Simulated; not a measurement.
Reaction (cleavage of the Si–Si bond): `C[SiH](O)[SiH3]` + `OB(Cl)CF` → `FCB(Cl)O[SiH3]` + `C[SiH2]O`

Calculated with an electronic-structure code (gas phase, PBE0-D4/def2-TZVP geometries, no zero-point term in ΔE). CCSD(T)/CBS is the MP2 limit (def2-TZVPP, def2-QZVPP) plus CCSD(T) − MP2 in def2-TZVPP, frozen cores. This one scheme is used for every species. Functionals use def2-TZVPP. Each species was taken in one conformer, which may not be the lowest.

`C[SiH](O)[SiH3]`:

Cartesian coordinates in Å:
```
C 1.630 0.449 0.319
Si -0.010 -0.430 0.494
O 0.067 -2.001 -0.025
Si -1.672 0.588 -0.805
H 1.966 0.455 -0.720
H 2.402 -0.033 0.926
H 1.542 1.487 0.655
H -0.403 -0.386 1.936
H 0.588 -2.616 0.494
H -1.300 0.576 -2.247
H -1.829 2.008 -0.381
H -2.983 -0.096 -0.646
```

`OB(Cl)CF`:

Z-matrix (Å, degrees):
```
C
F 1 1.378
B 1 1.580 2 114.3
H 1 1.099 2 108.1 3 -122.5
H 1 1.099 2 108.1 3 122.5
Cl 3 1.749 1 121.0 2 0.3
O 3 1.349 1 121.4 2 -179.8
H 7 0.961 3 114.5 1 0.1
```

`FCB(Cl)O[SiH3]`:

```xyz
11

F     0.456   -0.253    2.594
C    -0.741   -0.056    1.932
B    -0.567    0.040    0.372
Cl   -2.052    0.292   -0.576
O     0.618   -0.057   -0.230
Si    1.112    0.003   -1.819
H    -1.421   -0.880    2.186
H    -1.208    0.859    2.317
H     2.580   -0.171   -1.794
H     0.470   -1.094   -2.580
H     0.753    1.318   -2.401
```

`C[SiH2]O`:

```xyz
9

C     0.128    0.791    0.856
Si    0.178   -0.221   -0.707
O    -0.322   -1.778   -0.471
H     0.509    1.799    0.666
H     0.743    0.337    1.636
H    -0.892    0.888    1.238
H     1.569   -0.337   -1.209
H    -0.667    0.445   -1.741
H    -1.246   -1.924   -0.270
```

```csv
level,ΔE (kJ/mol)
r2SCAN-D4,-97.6
r2SCAN,-97.7
SCS-MP2/def2-TZVPP,-117.5
HF/def2-QZVPP,-133.9
```

Task: What does CCSD(T)/CBS give? (An estimate is asked.)

Result: The calculation gave: -106.2 kJ/mol. The listed levels differ from it by 8.6, 8.5, -11.3, -27.7 kJ/mol.

Largest T1 diagnostic among the species: 0.012.

In def2-TZVPP, CCSD(T) changes the Hartree–Fock value by +26.7 kJ/mol (the triples alone add +3.2 kJ/mol) and MP2 changes it by +18.5 kJ/mol. From PBE to PBE0 (25 % exact exchange), in def2-TZVPP and without D4, ΔE moves by −8.4 kJ/mol.

CCSD(T)/CBS has its own doubt, a few kJ/mol and more with outer-core shells, so smaller differences from it don't rank the levels.

Wall times of runs on species here (8 to 12 atoms): PBE0-D4/def2-TZVPP single point (4 runs), 2.6 to 3.2 s each on 2 to 4 threads; r2SCAN-D4/def2-TZVPP single point (4 runs), 4.6 to 7.5 s each on 2 to 4 threads; CCSD(T)/def2-QZVPP single point, 12 s on one NVIDIA H100 GPU, with 2 threads; PBE0-D4/def2-TZVP relaxation (4 runs), 23 to 34 s each on 2 to 4 threads; CCSD(T)/def2-TZVPP single point (4 runs), 56 s to 3.9 min each on 2 to 4 threads; PBE0-D4/def2-TZVP vibrational analysis (3 runs), 2 to 2.4 min each on 2 to 4 threads. The processor was Arm Neoverse V2 (where recorded). Some hosts and some GPUs were shared with other jobs. The program was a development build.
